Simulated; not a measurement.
Program: an electronic-structure code.

The input (input.yaml):

```yaml
crystal:
  periodic: [false, false, false]
  atoms:
    - { symbol: Si, position_ang: [0.050715, -0.462485, 0.292577] }
    - { symbol: H, position_ang: [0.201106, -0.561501, 1.752343] }
    - { symbol: O, position_ang: [1.440626, 0.076266, -0.391932] }
    - { symbol: H, position_ang: [1.846638, 0.86009, -0.04958] }
    - { symbol: O, position_ang: [-1.191419, 0.551103, 0.012249] }
    - { symbol: Si, position_ang: [-2.214557, 1.379289, -0.955381] }
    - { symbol: H, position_ang: [-3.495387, 1.56618, -0.252238] }
    - { symbol: H, position_ang: [-1.643409, 2.700944, -1.276601] }
    - { symbol: H, position_ang: [-2.452795, 0.64093, -2.210835] }
    - { symbol: H, position_ang: [-0.21452, -1.770017, -0.315401] }
basis:
  gaussian: { orbitals: "6-31G*" }
hamiltonian:
  xc: hf
neb:
  order_check: false
  images: 5
  f_tol: 0.5
  max_iterations: 8
  final_atoms:
    - { symbol: Si, position_ang: [-0.73571711, -0.84844801, 0.84516345] }
    - { symbol: H, position_ang: [1.76784126, 0.46749455, 0.91970078] }
    - { symbol: O, position_ang: [1.14179222, 0.30379376, 0.22435213] }
    - { symbol: H, position_ang: [1.61482934, -0.06452977, -0.51269046] }
    - { symbol: O, position_ang: [-1.7337424, 0.38221412, 0.34898381] }
    - { symbol: Si, position_ang: [-2.19590876, 1.33883315, -0.88800039] }
    - { symbol: H, position_ang: [-3.65957243, 1.26970656, -1.0616073] }
    - { symbol: H, position_ang: [-1.82101879, 2.74054005, -0.61805559] }
    - { symbol: H, position_ang: [-1.5518353, 0.91977892, -2.15231541] }
    - { symbol: H, position_ang: [-0.49967004, -1.52858434, -0.50033003] }
  initial_path:
    images:
      - { positions_ang: [[0.050715, -0.462485, 0.292577], [0.201106, -0.561501, 1.752343], [1.440626, 0.076266, -0.391932], [1.846638, 0.86009, -0.04958], [-1.191419, 0.551103, 0.012249], [-2.214557, 1.379289, -0.955381], [-3.495387, 1.56618, -0.252238], [-1.643409, 2.700944, -1.276601], [-2.452795, 0.64093, -2.210835], [-0.21452, -1.770017, -0.315401]] }
      - { positions_ang: [[0.03142233, -0.3066577, 0.20260234], [0.41261094, -0.35539221, 1.65216028], [1.56579272, 0.0508603, -0.10086708], [1.93750488, 0.25320037, 0.10275349], [-1.05396883, 0.82090769, -0.19115866], [-2.27197046, 1.39179282, -0.99758018], [-3.40035167, 1.27272756, -0.20921942], [-2.03871466, 2.73625396, -1.23180663], [-2.47528539, 0.69618089, -2.27443878], [-0.38004186, -1.57907469, -0.34724437]] }
      - { positions_ang: [[0.01212967, -0.15083039, 0.11262767], [0.62411588, -0.14928342, 1.55197756], [1.69095943, 0.02545461, 0.19019785], [2.02837176, -0.35368927, 0.25508697], [-0.91651866, 1.09071238, -0.39456632], [-2.32938392, 1.40429664, -1.03977935], [-3.30531634, 0.97927511, -0.16620083], [-2.43402033, 2.77156392, -1.18701227], [-2.49777577, 0.75143179, -2.33804255], [-0.54556372, -1.38813237, -0.37908773]] }
      - { positions_ang: [[-0.007163, 0.00499691, 0.02265301], [0.83562081, 0.05682537, 1.45179484], [1.81612615, 4.891e-05, 0.48126277], [2.11923864, -0.9605789, 0.40742046], [-0.77906849, 1.36051707, -0.59797397], [-2.38679738, 1.41680046, -1.08197853], [-3.210281, 0.68582267, -0.12318225], [-2.82932599, 2.80687389, -1.1422179], [-2.52026616, 0.80668268, -2.40164633], [-0.71108558, -1.19719006, -0.4109311]] }
      - { positions_ang: [[-0.25001437, -0.27948473, 0.29682316], [1.14636096, 0.19371509, 1.27443016], [1.59134817, 0.10129719, 0.39562589], [1.95110221, -0.66189585, 0.10071682], [-1.09729313, 1.03441609, -0.28232138], [-2.32316784, 1.39081135, -1.01731915], [-3.36004481, 0.88045063, -0.4359906], [-2.49322359, 2.78476261, -0.96749713], [-2.19745587, 0.84438143, -2.31853602], [-0.64061373, -1.30765482, -0.44073074]] }
      - { positions_ang: [[-0.49286574, -0.56396637, 0.5709933], [1.45710111, 0.33060482, 1.09706547], [1.3665702, 0.20254548, 0.30998901], [1.78296577, -0.36321281, -0.20598682], [-1.41551776, 0.7083151, 0.03333122], [-2.2595383, 1.36482225, -0.95265977], [-3.50980862, 1.0750786, -0.74879895], [-2.15712119, 2.76265133, -0.79277636], [-1.87464559, 0.88208017, -2.23542572], [-0.57014189, -1.41811958, -0.47053038]] }
      - { positions_ang: [[-0.73571711, -0.84844801, 0.84516345], [1.76784126, 0.46749455, 0.91970078], [1.14179222, 0.30379376, 0.22435213], [1.61482934, -0.06452977, -0.51269046], [-1.7337424, 0.38221412, 0.34898381], [-2.19590876, 1.33883315, -0.88800039], [-3.65957243, 1.26970656, -1.0616073], [-1.82101879, 2.74054005, -0.61805559], [-1.5518353, 0.91977892, -2.15231541], [-0.49967004, -1.52858434, -0.50033003]] }
  spring: -5.0
```

Run as:

```bash
$ dft run input.yaml --threads 1 --pin off --max-ram 2048MiB --backend cpu --events-out ev --progress --plain --runs-dir out
```

What does the program answer?

The program refused the input.

```
Error: invalid value for `neb.spring`: must be finite and > 0; got -5 eV/Å²
```

The run behind this (10 atoms in its input) lasted 0.03 s of wall time on one thread of Arm Neoverse V1. The host was shared with other jobs. The program was a development build.
